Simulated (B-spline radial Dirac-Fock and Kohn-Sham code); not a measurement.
## How core holes in Lv decay

System: the Lv atom, configuration [Rn] 5f14 6d10 7s2 7p4 (predicted ground configuration).

The computed values come from a radial atomic solver: independent-particle radiative and Coulomb Auger rates from relativistic LDA hole-state orbitals, with Dirac-Fock energies.

Partial widths are in eV. Coster-Kronig decay leaves a hole in the same principal shell; its rates are the weakest part of the model, often 1.5 to 2.5 times too large and more for N holes. Holes without an open Auger channel, or with an unreliable SCF state, are not listed.

```
hole  radiative  Auger  Coster-Kronig  total  fluorescence yield  lifetime (fs)
   K        223   3.97              0    227               0.983        0.00290
  L1       9.18   2.69           11.2   23.0               0.399         0.0286
  L2       13.4   3.26           4.02   20.7               0.648         0.0318
  L3       10.5   6.29              0   16.8               0.625         0.0392
  M1      0.613   2.27           19.0   21.8              0.0281         0.0301
  M2      0.533   2.29           14.6   17.5              0.0305         0.0377
  M3      0.567   4.23           15.7   20.5              0.0276         0.0321
  M4      0.807   5.74          0.793   7.34               0.110         0.0897
  M5      0.715   6.21              0   6.93               0.103         0.0950
  N1     0.0603   1.02           15.6   16.7             0.00362         0.0395
  N2     0.0635   1.08           31.5   32.6             0.00195         0.0202
  N3     0.0343   1.40           10.2   11.7             0.00295         0.0565
  N4     0.0257   1.66           5.87   7.56             0.00341         0.0871
  N5     0.0208   1.84           5.67   7.53             0.00277         0.0874
  N6    0.00104   1.60        0.00225   1.60            0.000647          0.412
  N7   0.000863   1.77              0   1.77            0.000488          0.372
```
